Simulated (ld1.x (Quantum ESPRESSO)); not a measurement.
# Cutoff test, Ar (Z = 18), ultrasoft

ld1.x (Quantum ESPRESSO) 7.5 input, shortened:

```
&input
   title='Ar', zed=18., rel=1, dft='PBE', iswitch=3,
   config='[Ar] 3d-2'
 /
 &inputp
   pseudotype=3, tm=.true., lloc=-1, rcloc=0.85,
   nlcc=.true., rcore=0.50
 /
6
3S  1  0   2.00   0.00  1.20  1.40  0.0
3S  1  0   0.00   2.50  1.20  1.40  0.0
3P  2  1   6.00   0.00  0.85  1.00  0.0
3P  2  1   0.00   1.65  0.85  1.00  0.0
3D  3  2  -2.00   0.25  1.05  1.45  0.0
3D  3  2  -2.00   2.70  1.05  1.45  0.0
 &test
   configts(1)='3s2 3p6'
 /
```

The pseudo-atom Hamiltonian at the reference potential is diagonalised in spherical Bessel functions j_l(qr) that vanish at 20 bohr, with q² up to the cutoff. All-electron valence levels (Ry): 3s -1.7851, 3p -0.7548.

Task: How do the lowest levels (Ry) of each channel move with the cutoff, and are there ghosts?

Result:

| cutoff (Ry) | s #1 | p #1 | d #1 | f #1 | Σ f·Δε (mRy) |
| --- | --- | --- | --- | --- | --- |
| 8 | -1.7797 | -0.6281 | 0.0771 | 0.1198 | 771.8 |
| 12 | -1.7847 | -0.7244 | 0.0771 | 0.1198 | 184.1 |
| 18 | -1.7848 | -0.7480 | 0.0770 | 0.1198 | 41.8 |
| 21 | -1.7848 | -0.7486 | 0.0770 | 0.1198 | 38.7 |
| 30 | -1.7848 | -0.7498 | 0.0770 | 0.1198 | 31.3 |
| 40 | -1.7850 | -0.7524 | 0.0770 | 0.1198 | 15.1 |
| 50 | -1.7850 | -0.7542 | 0.0769 | 0.1198 | 4.6 |
| 60 | -1.7850 | -0.7546 | 0.0769 | 0.1198 | 1.7 |
| 70 | -1.7851 | -0.7547 | 0.0769 | 0.1198 | 1.3 |
| 90 | -1.7851 | -0.7548 | 0.0769 | 0.1198 | 0.8 |
| 110 | -1.7851 | -0.7549 | 0.0769 | 0.1198 | 0.3 |
| 400 | -1.7851 | -0.7549 | 0.0769 | 0.1198 | 0.0 |

Result: no extra level below or beside the all-electron valence levels (s, p, d, f tested); 10 mRy is reached at 45 Ry and 1 mRy at 90 Ry.

Timing: the run behind this took 1.2 s on one thread (processor not recorded).
